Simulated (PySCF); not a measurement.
Computed properties of C6H6O, SMILES C#CCC1=COC1

C₆H₆O, SMILES C#CCC1COC=1. Geometry: B3LYP-D3(BJ)/def2-SVP. The structure was generated by enumeration, and PubChem lists no compound with its InChIKey, so it may never have been made. One conformer was computed; it need not be the lowest. All values are computed for the isolated molecule unless a solvent is named; none is compared with measurement here.

**Structure.** All 33 harmonic modes at B3LYP-D3(BJ)/def2-SVP (PySCF) are real, so it is a minimum. With heavy atoms numbered as in [CH:1]#[C:2][CH2:3][C:4]1=[CH:5][O:6][CH2:7]1, the shortest bond between them is C1–C2 at 1.211 Å and the longest C4–C7 at 1.514 Å.

**Vibrations.** The strongest infrared lines (harmonic, unscaled, degenerate partners summed) lie at 3471 cm⁻¹ (71 km/mol, H 86 %, C 14 %), 1062 cm⁻¹ (70 km/mol, C 54 %, H 31 %, O 15 %), 1284 cm⁻¹ (40 km/mol, H 57 %, C 34 %, O 9 %). The softest mode is at 57 cm⁻¹ and the zero-point energy is 63.0 kcal/mol.

**Electronic structure.** HF/def2-TZVP (PySCF) places the frontier levels at -9.19 and 3.57 eV, a gap of 12.76 eV, and gives a dipole moment of 1.50 D and a mean polarisability of 66.3 bohr³. PBE/def2-TZVP (PySCF) at the same geometry gives -5.28 and -0.69 eV, so its gap is 8.17 eV narrower. An orbital gap is neither the optical nor the fundamental gap.

**Excitations.** TDDFT-B3LYP/def2-SVPD (PySCF) has S1 at 5.71 eV (217 nm, f = 0.054, bright); the most intense of the 10 singlets computed lies at 6.02 eV (f = 0.06). T1 (TDA) is at 3.90 eV. TDDFT-PBE/def2-SVPD (PySCF) puts S1 at 5.17 eV. No vertical singlet excitation falls in the visible range (under 3.1 eV).

**NMR.** GIAO shifts at PBE0/pcSseg-1 (PySCF) (non-relativistic, atoms alike by connectivity averaged): ¹³C from 20.1 to 162.2 ppm against TMS; ¹H from 2.1 to 7.1 ppm against TMS.
